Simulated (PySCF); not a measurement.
A species of formula C4H5BCl2 has this rotational fingerprint, computed with PBE0-D3(BJ)/def2-SVP geometry optimisation, gas phase (PySCF):

```
Rotational constants : A = 3602, B = 791.5, C = 654.4 MHz
Dipole components    : |μa| = 1.05 D, |μb| = 0.62 D, |μc| = 0.04 D
Inertial defect      : -6.52 u·Å²
κ                    : -0.91
```

Question: Which structure is it? (One computed conformer of each.)
A. `[CH3:1][C:2]#[C:3][CH2:4][B:5]([Cl:6])[Cl:7]` with C3–C4–B5–Cl6 177°
B. `[BH2:1][C@H:2]1[CH2:3][C:4]([Cl:5])=[C:6]1[Cl:7]` with H–B1–C2–C3 -144° and 41°
C. `CCC#CB(Cl)Cl`
D. `[CH3:1][C:2]1=[CH:3][C@H:4]1[B:5]([Cl:6])[Cl:7]` with C3–C4–B5–Cl6 -153°

Answer: A. It is CC#CCB(Cl)Cl, a near-prolate asymmetric top. The candidates at the same level (rigid rotor, commonest isotopes):

```tsv
SMILES	A (MHz)	B (MHz)	C (MHz)	μa (D)	μb (D)	μc (D)	Δ (u·Å²)	point group	rotor
B[C@H]1CC(Cl)=C1Cl	2227	1445	913.2	0.63	1.54	0.61	-23.34	C1	asymmetric top
CC#CCB(Cl)Cl	3602	791.5	654.4	1.05	0.62	0.04	-6.52	–	near-prolate asymmetric top
CC1=C[C@H]1B(Cl)Cl	2577	1120	934.6	2.52	0.43	0.12	-106.70	C1	asymmetric top
CCC#CB(Cl)Cl	2820	740.2	590.9	3.07	0.38	0.04	-6.80	near Cs	asymmetric top
```

`B[C@H]1CC(Cl)=C1Cl` has B 82 % too high; `CC1=C[C@H]1B(Cl)Cl` has C 43 % too high; `CCC#CB(Cl)Cl` has A 22 % too low. No structure here is proved a minimum.

Cost: 4 timed runs behind this (PBE0-D3(BJ)/def2-SVP geometry optimisation; inputs of 12 atoms) took 34 s to 2.4 min of wall time each, on one thread of various Arm Neoverse and Intel Xeon processors. The hosts were shared, so the times are rough.
